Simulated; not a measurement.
The numbers below are computed, except where a source is named.
Cf LXIV, 35 electrons, occupied as [Ar] 3d10 4s2 4p5.

Code: a radial shooting solver on a logarithmic mesh with Libxc functionals. Model: non-relativistic Kohn-Sham, PBE, spin-polarised, spherical densities, point nucleus; open shells are filled with parallel spins first (spin-orbit coupling, left out, can overturn this in heavy ions); relativity is left out, which matters for an element this heavy.

Energy parts (hartree):
part                       energy
total                 -26475.8055
kinetic                26473.8060
electron-nucleus      -57069.0486
Hartree                 4446.6422
exchange-correlation    -327.2051

Orbitals (lengths in bohr, moments of r in powers of bohr; <r^-3> diverges for s and p1/2; r(max) is where P^2 peaks):
orbital  occ.  eigenvalue (hartree)  <r^-3>      <r^2>   r(max)  <1/r>
1s up       1             -4349.411       -  0.0003177  0.01024  97.44
1s down     1             -4349.358       -  0.0003177  0.01024  97.44
2s up       1             -878.0946       -   0.004837  0.05528  23.21
2s down     1             -878.0673       -   0.004837  0.05528  23.21
2p up       3             -856.1063   34370   0.003545  0.04275  23.25
2p down     3             -856.0606   34370   0.003545  0.04275  23.25
3s up       1             -321.4071       -    0.02774   0.1473  9.396
3s down     1             -321.3636       -    0.02774   0.1473  9.396
3p up       3             -311.0326    8255    0.02513   0.1377  9.356
3p down     3             -310.9820    8255    0.02513   0.1377  9.356
3d up       5             -292.1452    1510    0.01877   0.1068  9.282
3d down     5             -292.0992    1510    0.01876   0.1068  9.283
4s up       1             -161.8142       -     0.1003   0.2989  4.860
4s down     1             -161.6030       -     0.1004   0.2988  4.859
4p up       3             -157.0331    2905    0.09734   0.2928  4.816
4p down     2             -156.8231    2905    0.09738   0.2928  4.816

The highest occupied level is 4p down at -4267.4 eV. The density falls to 0.001 e/bohr^3 at r = 0.77 bohr. Summed over all electrons, <r^2> = 1.113 bohr^2, which gives a Langevin (diamagnetic) susceptibility term of -0.882 x 10^-6 cm^3/mol. The electron density at the nucleus is 6.82e+05 e/bohr^3.

Cost: the run behind this took 0.14 s on one thread (processor not recorded).
